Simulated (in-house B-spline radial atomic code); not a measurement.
Successive ionisation energies of darmstadtium; each step leads to the configuration of the next row (after the last: [Ar] 3d10 4s2). NIST's values go from ground level to ground level; the uncertainty of those that are theory runs from under 0.1 % in few-electron ions to several per cent in heavy many-electron ones. Computed with a radial B-spline atomic code at the basis-set limit: non-relativistic Hartree-Fock, average of the configuration, point nuclei.

This level leaves out relativity, spin-orbit splitting included, which matters for heavy ions.

```csv
ion,configuration,ionisation energy (eV),tabulated value (eV),tabulated kind,computed minus tabulated (eV),highest orbital,largest mean radius (bohr)
Ds74+,[Ar] 3d10 4s2 4p6,5805.1,5990,tabulated theory,-185,4p,0.26078
Ds75+,[Ar] 3d10 4s2 4p5,5895.5,6080,tabulated theory,-185,4p,0.26011
Ds76+,[Ar] 3d10 4s2 4p4,5986.3,6190,tabulated theory,-204,4p,0.25944
Ds77+,[Ar] 3d10 4s2 4p3,6077.5,6280,tabulated theory,-203,4p,0.25878
Ds78+,[Ar] 3d10 4s2 4p2,6169.1,7230,tabulated theory,-1061,4p,0.25813
Ds79+,[Ar] 3d10 4s2 4p1,6261.1,7350,tabulated theory,-1089,4p,0.25748
```

Cost: 7 timed runs behind this needed 0.04 to 0.13 s of wall time each (median 0.06 s), on one thread (processor not recorded).
